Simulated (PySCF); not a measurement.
# Gas-phase XPS of `CP1(=O)CCC(=O)CC1`, computed

Compound: C6H11O2P.
Geometry (PBE0-D3(BJ)/def2-SVP, Å), atoms numbered from 1 in this order:
```
atom  x, y, z in Å
C1     2.5236   -0.1557    0.1148
P2     0.9050   -0.1631   -0.6974
O3     0.9389   -0.3493   -2.1850
C4     0.0421    1.3633   -0.1880
C5    -1.4149    1.2862   -0.6579
C6    -2.1714    0.0977   -0.0882
O7    -3.2131    0.2370    0.5048
C8    -1.5695   -1.2767   -0.3304
C9    -0.1222   -1.4077    0.1575
H10    3.0243   -1.1136   -0.0892
H11    3.1291    0.6504   -0.3242
H12    2.4392   -0.0048    1.2007
H13    0.5533    2.2211   -0.6530
H14    0.1035    1.4856    0.9064
H15   -1.9743    2.1939   -0.3923
H16   -1.4154    1.1850   -1.7576
H17   -1.5803   -1.4547   -1.4202
H18   -2.2255   -2.0171    0.1479
H19    0.2763   -2.4064   -0.0804
H20   -0.0536   -1.2680    1.2496
```

The calculation used PySCF, delta-SCF UKS SCAN, pcX-2 on the ionised atom, pcseg-1 elsewhere, spin-free X2C. Vertical ΔSCF values, vacuum level as zero.

Problem. Give the core binding energies atom by atom.

Solution. 
```csv
atom(s),bonded to,level,binding energy (eV),2p1/2 (eV),above the level's lowest (eV),count
P2,O (double bond) and 3 C,P 1s,2151.80,–,0.00,1
O7,C (double bond),O 1s,537.68,–,+1.64,1
O3,P (double bond),O 1s,536.04,–,0.00,1
C6,O (double bond) and 2 C,C 1s,293.31,–,+2.30,1
C1,3 H and P,C 1s,291.11,–,+0.10,1
C5/C8,2 C and 2 H,C 1s,291.08,–,+0.07,2
C4/C9,"C, 2 H and P",C 1s,291.01,–,0.00,2
P2,O (double bond) and 3 C,P 2p3/2,137.87,138.76,0.00,1
```

Lowest listed C 1s: C4/C9, bonded to C, 2 H and P. Highest, 2.30 eV above it: C6, bonded to O (double bond) and 2 C. The widest gap between neighbouring values is 2.20 eV, between 291.11 and 293.31 eV. The values 291.08 and 291.11 eV lie too close for their order to be trusted.

The listed O 1s values span 1.64 eV, from O3 (bonded to P (double bond)) to O7 (bonded to C (double bond)).

Problem. Which photon wavelength matches the C 1s of C6 threshold?

Solution. λ = hc/E = 12398.42 eV Å / 293.31 eV = 42.271 Å.

The first atom of each set that the bonding makes equivalent was ionised and stands for the set. Spin contamination (⟨S²⟩ against 0.75 for a pure doublet) is marked for C 1s of C6 (0.91), which makes this value less certain. Spin–orbit coupling isn't in the SCF: each 2p doublet comes from a relaxed spin-free hole plus a matrix of the shell (mean-field spin–orbit coupling and the ground-state 2p splitting), with 2p3/2 averaged over its two sublevels. 2p1/2 minus 2p3/2 (ligand field included): P 0.89 eV. Isolated species at its PBE0-D3(BJ)/def2-SVP geometry (one conformer only).

Time and hardware: the PySCF run behind this (20 atoms in its input) took 3.5 min (wall time) on one thread of Arm Neoverse V1, with a peak memory of 0.76 GiB. The host was shared with other jobs, which can slow a run.
